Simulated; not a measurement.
The same path of CH₆FPSi (10 atoms, charge 0, multiplicity 1) was run 3 times with different band settings. Lost on the way: Si2–H8. Made: P4–H8.

All numbers below come from UKS B3LYP-D4/def2-SVP.

Relaxed end points:

```xyz
10
Properties=species:S:1:pos:R:3
C 0.041 1.342 0.089
Si -0.327 -0.394 0.679
F 0.484 -0.630 2.080
P 0.313 -2.047 -0.742
H -0.509 1.559 -0.841
H -0.261 2.082 0.849
H 1.117 1.471 -0.110
H -1.781 -0.569 0.963
H -0.488 -1.507 -1.799
H 1.493 -1.357 -1.166
```

```xyz
10
Properties=species:S:1:pos:R:3
C 0.153 1.680 0.176
Si -0.853 0.302 1.073
F 0.225 -0.083 2.278
P -0.093 -1.563 -0.569
H -0.199 1.844 -0.858
H -0.027 2.623 0.725
H 1.241 1.508 0.166
H -0.470 -2.826 -0.044
H -0.977 -1.546 -1.680
H 1.084 -1.991 -1.264
```

Common settings: movable images 7; climbing image yes; optimiser quadratic models (default); start path through a guess of the saddle point; end points relaxed.

| run | spring | force threshold | iteration limit |
| --- | --- | --- | --- |
| 1 | 5.0 eV/Å² | 0.05 eV/Å | 40 |
| 2 | 20.0 eV/Å² | 0.05 eV/Å | 48 |
| 3 | 5.0 eV/Å² | 0.5 eV/Å | 59 |

Question: What does each run give, and how far can it be trusted?

Answer: Run 1: converged after 11 iterations, highest image 3.168 eV above the first end. Neighbouring images differ by up to 1.3 eV, so the band resolves the path poorly. A vibrational analysis at the climbing image gives one clearly imaginary mode, 1119i cm⁻¹: a first-order saddle point.
Run 2: converged after 11 iterations, highest image 3.168 eV above the first end. Neighbouring images differ by up to 1.3 eV, so the band resolves the path poorly. Another band between the same ends (7 images) ends at a top of the same energy, where a vibrational analysis finds 1 clearly imaginary mode.
Run 3: converged after 7 iterations, highest image 3.185 eV above the first end. The threshold of 0.5 eV/Å is loose, so the images may lie well off the minimum-energy path. Neighbouring images differ by up to 1.4 eV, so the band resolves the path poorly. The order of the stationary point at the top wasn't checked.
The orbitals were unrestricted but ended closed-shell.

Wall time of the runs: B3LYP-D4/def2-SVP relaxation (2 runs, 10 atoms), 39 to 62 s each; B3LYP-D4/def2-SVP vibrational analysis, 2.2 min; B3LYP-D4/def2-SVP path search (3 runs, 10 atoms), 3 to 4.4 min each. They ran on 2 threads of Intel Xeon Platinum 8259CL (Skylake/Cascade Lake). Launch command: `dft run input.yaml --threads 2 --pin off --max-ram 3072MiB --backend cpu --events-out ev --progress --plain --runs-dir out`. The times give a sense of scale, and aren't a controlled comparison. The hosts were shared with other jobs. The program was a development build.
